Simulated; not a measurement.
Reactions of CH7FSi2, SMILES `C[SiH2][SiH2]F`.

Isolated molecules relaxed with PBE0-D4/def2-TZVP; ΔE leaves out vibrations. CCSD(T)/CBS is the MP2 limit (def2-TZVPP, def2-QZVPP) plus CCSD(T) − MP2 in def2-TZVPP, frozen cores. This one scheme is used for every species. For Br, Ge outer-core shells are correlated without core-valence functions, which leaves a few kJ/mol of doubt a bond. Scalar relativity is left out up to krypton. Each species was taken in one conformer, which may not be the lowest.

Order these by ΔE at CCSD(T)/CBS, lowest first. (An estimate is asked.)
A. `C[SiH2][SiH2]F` + `BC(=C)O` → `BC(=C)O[SiH2]F` + `C[SiH3]`
B. `C[SiH2][SiH2]F` + `C#C[O][AlH][CH3]` → `C#CO[SiH2]F` + `[CH3][AlH][SiH2]C`
C. `C[SiH2][SiH2]F` + `COB(Br)Br` → `C[SiH2][SiH2]Br` + `COB(F)Br`
D. `C[SiH2][SiH2]F` + `CO[B](C)[AlH2]` → `C[SiH2][B](C)[AlH2]` + `CO[SiH2]F`
E. `C[SiH2][SiH2]F` + `B1[NH][AlH][SiH2]1` → `C[N]1B[SiH2][AlH]1` + `F[SiH2][SiH3]`
F. `C[SiH2][SiH2]F` + HCl → `F[SiH2][SiH2]Cl` + CH₄
G. `C[SiH2][SiH2]F` + `C[SiH](Cl)[GeH3]` → `C[SiH2][SiH](C)Cl` + `F[SiH2][GeH3]`
H. `C[SiH2][SiH2]F` + H₂O → `O[SiH2][SiH2]F` + CH₄

A (-1.13 eV), F (-1.02 eV), H (-0.85 eV), C (-0.40 eV), G (-0.01 eV), D (+0.31 eV), B (+0.53 eV), E (+0.73 eV).

Largest T1 diagnostic: 0.015, for `B1[NH][AlH][SiH2]1`.

Wall-clock times of runs on species here: CCSD(T)/def2-TZVPP single point (24 runs), 0.25 s to 18 min each. They ran on 2 to 4 threads of various AMD EPYC, Arm Neoverse and Intel Xeon processors (where recorded), plus one NVIDIA H100 GPU for 3 of the runs. Some shared hosts and GPUs; development build.
